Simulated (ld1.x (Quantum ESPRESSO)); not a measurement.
# How hard is this Rb TM potential?

ld1.x (Quantum ESPRESSO) 7.5 input, shortened:

```
&input
   title='Rb', zed=37., rel=2, dft='PBE', iswitch=3,
   config='[Kr] 4d0 4f-2 5s0.5 5p0', rel_dist='average'
 /
 &inputp
   pseudotype=2, tm=.true., lloc=-1, rcloc=3.20,
   nlcc=.true.
 /
4
4S  1  0   2.00   0.00  1.40  1.40  0.0
4P  2  1   6.00   0.00  2.40  2.40  0.0
4D  3  2   0.00   0.00  4.20  4.20  0.0
4F  4  3  -2.00   0.15  3.35  3.35  0.0
 &test
   configts(1)='4s2 4p6 4d0 5s0.5 5p0'
 /
```

Open shells are filled in proportion to 2j + 1 (rel_dist='average').

Occupied shells without a wave of their own: 5s. They enter only through the test configuration that unscreens the potential, and ld1.x also counts them in the model core charge.

The pseudo-atom Hamiltonian at the reference potential is diagonalised in spherical Bessel functions j_l(qr) that vanish at 20 bohr, with q² up to the cutoff. All-electron valence levels (Ry): 4s -2.5388, 5s -0.3029, 4p1/2 -1.4114, 5p1/2 -0.1676, 4p3/2 -1.3466, 5p3/2 -0.1641, 4d3/2 -0.1218, 4d5/2 -0.1206.

How do the lowest levels (Ry) of each channel move with the cutoff, and are there ghosts?

| cutoff (Ry) | s #1 | s #2 | s #3 | p1/2 #1 | p1/2 #2 | p3/2 #1 | p3/2 #2 | d3/2 #1 | d5/2 #1 | d5/2 #2 | f5/2 #1 | f5/2 #2 | f7/2 #1 | f7/2 #2 | Σ f·Δε (mRy) |
| --- | --- | --- | --- | --- | --- | --- | --- | --- | --- | --- | --- | --- | --- | --- | --- |
| 8 | -2.2768 | -0.2924 | -0.0711 | -1.3464 | -0.1616 | -1.2961 | -0.1591 | -0.1203 | -0.1193 | -0.0150 | 0.0112 | 0.1194 | 0.0112 | 0.1194 | 858.3 |
| 12 | -2.3649 | -0.2939 | -0.0714 | -1.4060 | -0.1646 | -1.3432 | -0.1616 | -0.1215 | -0.1203 | -0.0155 | 0.0111 | 0.1193 | 0.0111 | 0.1193 | 373.8 |
| 18 | -2.4832 | -0.2964 | -0.0720 | -1.4111 | -0.1649 | -1.3462 | -0.1618 | -0.1215 | -0.1203 | -0.0156 | 0.0111 | 0.1193 | 0.0111 | 0.1193 | 113.7 |
| 25 | -2.5191 | -0.2972 | -0.0722 | -1.4112 | -0.1649 | -1.3465 | -0.1618 | -0.1215 | -0.1203 | -0.0156 | 0.0111 | 0.1193 | 0.0111 | 0.1193 | 40.2 |
| 35 | -2.5236 | -0.2973 | -0.0722 | -1.4113 | -0.1649 | -1.3465 | -0.1618 | -0.1215 | -0.1203 | -0.0156 | 0.0111 | 0.1193 | 0.0111 | 0.1193 | 30.7 |
| 40 | -2.5258 | -0.2973 | -0.0722 | -1.4113 | -0.1649 | -1.3465 | -0.1618 | -0.1215 | -0.1203 | -0.0156 | 0.0111 | 0.1193 | 0.0111 | 0.1193 | 26.2 |
| 50 | -2.5329 | -0.2975 | -0.0722 | -1.4113 | -0.1649 | -1.3465 | -0.1618 | -0.1215 | -0.1203 | -0.0156 | 0.0111 | 0.1193 | 0.0111 | 0.1193 | 12.0 |
| 60 | -2.5368 | -0.2975 | -0.0722 | -1.4113 | -0.1649 | -1.3465 | -0.1618 | -0.1215 | -0.1203 | -0.0156 | 0.0111 | 0.1193 | 0.0111 | 0.1193 | 4.1 |
| 80 | -2.5383 | -0.2976 | -0.0722 | -1.4113 | -0.1649 | -1.3465 | -0.1618 | -0.1215 | -0.1203 | -0.0156 | 0.0111 | 0.1193 | 0.0111 | 0.1193 | 1.2 |
| 100 | -2.5385 | -0.2976 | -0.0723 | -1.4113 | -0.1649 | -1.3465 | -0.1618 | -0.1215 | -0.1203 | -0.0156 | 0.0111 | 0.1193 | 0.0111 | 0.1193 | 0.8 |
| 120 | -2.5387 | -0.2976 | -0.0723 | -1.4113 | -0.1649 | -1.3465 | -0.1618 | -0.1215 | -0.1203 | -0.0156 | 0.0111 | 0.1193 | 0.0111 | 0.1193 | 0.2 |
| 400 | -2.5388 | -0.2976 | -0.0723 | -1.4113 | -0.1649 | -1.3465 | -0.1618 | -0.1215 | -0.1203 | -0.0156 | 0.0111 | 0.1193 | 0.0111 | 0.1193 | 0.0 |

Result: no extra level below or beside the all-electron valence levels (s, p1/2, p3/2, d3/2, d5/2, f5/2, f7/2 tested); 10 mRy is reached at 55 Ry and 1 mRy at 100 Ry.

ld1.x takes every shell without a wave as core, so the model core holds the 5s electrons as well and exchange and correlation see them twice. This cancels in the reference configuration, but the file is broken for other ones, and its errors say nothing about a proper core correction.

Timing: the run behind this took 2.3 s of wall time on one thread (processor not recorded).
